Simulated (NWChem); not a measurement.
```csv
,SMILES,formula,geometry optimised at
A,FB(Br)Br,BBr2F,PBE0/def2-SVP
B,[OH][Al]([OH])[N]=C=O,CH2AlNO3,PBE-D3(BJ)/def2-SVP
C,[GaH2][I],GaH2I,PBE0/def2-SVP
D,[PH2][Al]([PH2])[PH2],AlP3H6,B3LYP/6-31G* (spherical d)
```

Rank by dipole moment, lowest first, as NWChem gives it at PW91/def2-SVP; def2 core potentials past Kr. Flexible species stand in one conformer each, which need not be the lowest.

A (0.25 D), D (0.77 D), C (1.34 D), B (2.68 D)
